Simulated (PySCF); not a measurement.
Lowest singlet excitation (eV) of eight silicon and germanium compounds: TDA-PBE beside TDA-CAM-B3LYP, computed with PySCF for isolated molecules in the bases named; differences from unrounded values. The eight are the first of their class met in an unordered collection, after screening for sound electronic states; none was chosen by its value. Each molecule has one DFT geometry for both levels.

```csv
molecule,basis,TDA-CAM-B3LYP,TDA-PBE,difference
"C₃H₉NOSi, SMILES C/C=C/[Si@@H](N)O",def2-SVPD,6.70,4.98,-1.72
"CH7ClOSi3, SMILES Cl[Si@@H]1OC[SiH2][SiH2]1",def2-SVPD,5.66,[?],[?]
"FH₇OSi₃, SMILES O[SiH2][Si@H](F)[SiH3]",def2-SVPD,5.56,4.91,-0.65
"F2H5NSi2, SMILES F[SiH]([SiH2]N)F",def2-SVPD,5.67,[?],[?]
"Ge(H)(Cl)2(vinyl) (C2H4Cl2Ge), SMILES C=[CH][GeH]([Cl])[Cl]",def2-SVPD,6.48,5.33,-1.15
"C₃H₉NSi, SMILES [SiH3][C@H]1CCN1",def2-SVPD,5.93,[?],[?]
"Se(NH2)(OSiH3) (H5NOSeSi), SMILES [SiH3]O[Se]N",def2-SVPD,4.06,3.79,-0.28
"C3H4FNSi, SMILES [SiH2](F)/C=C\C#N",def2-SVPD,6.17,5.37,-0.80
```

**Question.** Some entries are withheld; supply them. (An estimate is asked for; the answer gives what the named calculation found.)

**Answer.** 
- C₃H₉NSi, SMILES [SiH3][C@H]1CCN1, TDA-PBE: 4.97
- C₃H₉NSi, SMILES [SiH3][C@H]1CCN1, difference: -0.97
- CH7ClOSi3, SMILES Cl[Si@@H]1OC[SiH2][SiH2]1, TDA-PBE: 4.98
- CH7ClOSi3, SMILES Cl[Si@@H]1OC[SiH2][SiH2]1, difference: -0.69
- F2H5NSi2, SMILES F[SiH]([SiH2]N)F, TDA-PBE: 4.88
- F2H5NSi2, SMILES F[SiH]([SiH2]N)F, difference: -0.79

TDA-PBE lies below TDA-CAM-B3LYP in 8 and above it in 0 of the eight; the mean signed difference is -0.88 and the largest -1.72 eV.
